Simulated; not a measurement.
Start from `CCC#CCCCCC` and change one atom or group to get `CC#CCC`.

PBE0-D4/def2-TZVP geometries, multiplicity 1. Each molecule was computed in one conformer, which needn't be the lowest.

```tsv
property	`CCC#CCCCCC`
size of the dipole moment (B3LYP/def2-TZVPP) / D	0.17
size of the dipole moment (ωB97M-V/def2-TZVPP) / D	0.18
HOMO energy (ωB97M-V/def2-TZVPP) / eV	-9.29
HOMO energy (PBE/def2-TZVPP) / eV	-5.84
HOMO energy (PBE0/def2-TZVPP) / eV	-7.04
HOMO–LUMO gap (PBE0/def2-TZVPP) / eV	8.08
```

Task: What does the change do to each property? (Best estimate.)

Result: The calculation gave: 
| property | `CC#CCC` | shift |
| --- | --- | --- |
| size of the dipole moment (B3LYP/def2-TZVPP) / D | 0.07 | -0.10 |
| size of the dipole moment (ωB97M-V/def2-TZVPP) / D | 0.07 | -0.11 |
| HOMO energy (ωB97M-V/def2-TZVPP) / eV | -9.33 | -0.04 |
| HOMO energy (PBE/def2-TZVPP) / eV | -5.88 | -0.04 |
| HOMO energy (PBE0/def2-TZVPP) / eV | -7.08 | -0.04 |
| HOMO–LUMO gap (PBE0/def2-TZVPP) / eV | 8.23 | 0.15 |

Dipoles are sizes alone; their direction can turn.

B3LYP here is the variant with VWN-RPA as its local correlation; programs differ in this.

Positive LUMOs are unbound, so they and the gaps depend on the basis.

Wall times of runs on species here (13 to 25 atoms): PBE0-D4/def2-TZVPP single point (2 runs), 2.1 to 9 s each on 4 threads, plus one NVIDIA H100 GPU for one of the runs; PBE0-D4/def2-TZVP vibrational analysis, 2.7 min on 4 threads. They ran on AMD EPYC 7R13 or Intel Xeon Platinum 8488C. The hosts and some GPUs were shared, and the program was a development build.
